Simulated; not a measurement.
Reactions of CH7BNP, SMILES `CB(N)P`.

Program: an electronic-structure code. Geometries: PBE0-D4/def2-TZVP. ΔE: electronic, gas phase. CBS: MP2 limit from def2 TZ/QZ plus the TZ coupled-cluster correction, frozen cores. This one scheme is used for every species. DFT in def2-TZVPP. Elements past krypton have def2 core potentials. For In outer-core shells are correlated without core-valence functions, which leaves a few kJ/mol of doubt a bond. One conformer a species, not always the lowest.

```json
{"reaction": "`CB(N)P` + `CSCN` → `CB(C)N` + `NCSP`", "PBE0-D4 (kcal/mol)": "-11.8", "ωB97X-V (kcal/mol)": "-11.1", "PBE-D4 (kcal/mol)": "-11.8", "CCSD(T)/CBS(def2) (kcal/mol)": "-11.7"}
{"reaction": "`CB(N)P` + H–F → `CB(N)F` + PH₃", "PBE0-D4 (kcal/mol)": "-29.0", "ωB97X-V (kcal/mol)": "-31.8", "PBE-D4 (kcal/mol)": "-28.3", "CCSD(T)/CBS(def2) (kcal/mol)": "-29.3"}
{"reaction": "`CB(N)P` + HCl → `CB(N)Cl` + PH₃", "PBE0-D4 (kcal/mol)": "-18.9", "ωB97X-V (kcal/mol)": "-20.1", "PBE-D4 (kcal/mol)": "-18.3", "CCSD(T)/CBS(def2) (kcal/mol)": "-19.3"}
{"reaction": "`CB(N)P` + `CCl` → `CB(N)CCl` + PH₃", "PBE0-D4 (kcal/mol)": "3.1", "ωB97X-V (kcal/mol)": "2.2", "PBE-D4 (kcal/mol)": "3.3", "CCSD(T)/CBS(def2) (kcal/mol)": "2.2"}
{"reaction": "`CB(N)P` + `NCS[SiH3]` → `NCSP` + `CB(N)[SiH3]`", "PBE0-D4 (kcal/mol)": "11.9", "ωB97X-V (kcal/mol)": "13.1", "PBE-D4 (kcal/mol)": "10.2", "CCSD(T)/CBS(def2) (kcal/mol)": "13.6"}
{"reaction": "`CB(N)P` + `OCS` → `CBN` + `OCSP`", "PBE0-D4 (kcal/mol)": "-1.8", "ωB97X-V (kcal/mol)": "-1.3", "PBE-D4 (kcal/mol)": "-2.6", "CCSD(T)/CBS(def2) (kcal/mol)": "-1.5"}
{"reaction": "`CB(N)P` + `C[NH][InH][CH3]` → `CNB(C)N` + `[CH3][InH][PH2]`", "PBE0-D4 (kcal/mol)": "-28.8", "ωB97X-V (kcal/mol)": "-27.3", "PBE-D4 (kcal/mol)": "-26.9", "CCSD(T)/CBS(def2) (kcal/mol)": "-26.4"}
{"reaction": "`CB(N)P` + `[NH2][Al]([F])[F]` → `CB(N)F` + `[NH2][Al]([F])[PH2]`", "PBE0-D4 (kcal/mol)": "-0.4", "ωB97X-V (kcal/mol)": "0.6", "PBE-D4 (kcal/mol)": "-0.4", "CCSD(T)/CBS(def2) (kcal/mol)": "2.1"}
{"reaction": "`CB(N)P` + CH₃SH → `CSB(C)N` + PH₃", "PBE0-D4 (kcal/mol)": "-12.4", "ωB97X-V (kcal/mol)": "-12.7", "PBE-D4 (kcal/mol)": "-12.3", "CCSD(T)/CBS(def2) (kcal/mol)": "-12.8"}
{"reaction": "`CB(N)P` + `OB([SiH3])Cl` → `CB(N)B(O)Cl` + `[SiH3]P`", "PBE0-D4 (kcal/mol)": "-2.0", "ωB97X-V (kcal/mol)": "-2.2", "PBE-D4 (kcal/mol)": "-1.8", "CCSD(T)/CBS(def2) (kcal/mol)": "-2.3"}
```

Largest T1 diagnostic: 0.015, for `C[NH][InH][CH3]`.

Wall times of runs on species here (2 to 14 atoms): PBE-D4/def2-TZVPP single point (26 runs), 0.2 to 6 s each on 2 to 4 threads; PBE0-D4/def2-TZVPP single point (26 runs), 0.15 to 7 s each on 2 to 4 threads; wB97X-V/def2-TZVPP single point (26 runs), 0.4 to 16 s each on 2 to 4 threads; PBE0-D4/def2-TZVP relaxation (26 runs), 0.65 to 86 s each on 2 to 4 threads; CCSD(T)/def2-TZVPP single point (26 runs), 0.25 s to 12 min each on 2 to 4 threads, plus one NVIDIA H100 GPU for 2 of the runs; PBE0-D4/def2-TZVP vibrational analysis (23 runs), 1.2 s to 4.5 min each on 2 to 4 threads. They ran on various AMD EPYC, Arm Neoverse and Intel Xeon processors (where recorded). Some hosts and some GPUs were shared, and the program was a development build.
